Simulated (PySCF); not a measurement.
C3H5FOSi, SMILES C#C[Si@H](O)CF.

The structure is a stationary point at PBE-D3(BJ)/def2-SVP. The structure was generated by enumeration; whether it is a known compound was not checked. The values are those of a single conformer.

Two levels are set side by side: TDDFT-PBE/def2-SVPD (PySCF) and TDDFT-ωB97X/def2-SVPD (PySCF). Vertical, same geometry. The lowest singlet is HOMO→LUMO 97 % with PBE and HOMO→LUMO 52 %, HOMO−2→LUMO 10 %, HOMO−1→LUMO+1 9 %, HOMO−1→LUMO 8 % with the other functional; states are paired by order. Differences are taken from unrounded values.

```json
[
 {"quantity": "lowest singlet excitation (eV)", "TDDFT-ωB97X": "5.74", "TDDFT-PBE": "5.26", "TDDFT-PBE minus TDDFT-ωB97X": "-0.49"},
 {"quantity": "lowest triplet excitation (TDA) (eV)", "TDDFT-ωB97X": "4.82", "TDDFT-PBE": "4.67", "TDDFT-PBE minus TDDFT-ωB97X": "-0.15"},
 {"quantity": "first bright state (f over 0.05) (eV)", "TDDFT-ωB97X": "8.26", "TDDFT-PBE": "6.34", "TDDFT-PBE minus TDDFT-ωB97X": "-1.92"},
 {"quantity": "its oscillator strength", "TDDFT-ωB97X": "0.42", "TDDFT-PBE": "0.08", "TDDFT-PBE minus TDDFT-ωB97X": "-0.35"}
]
```

A lower first singlet is the usual sign of a functional without exact exchange. Differences between two approximate levels are no errors against the true value.

Rough cost on one machine, each run with all the roots and properties that it gave: TDDFT-ωB97X against TDDFT-PBE about 9 times.
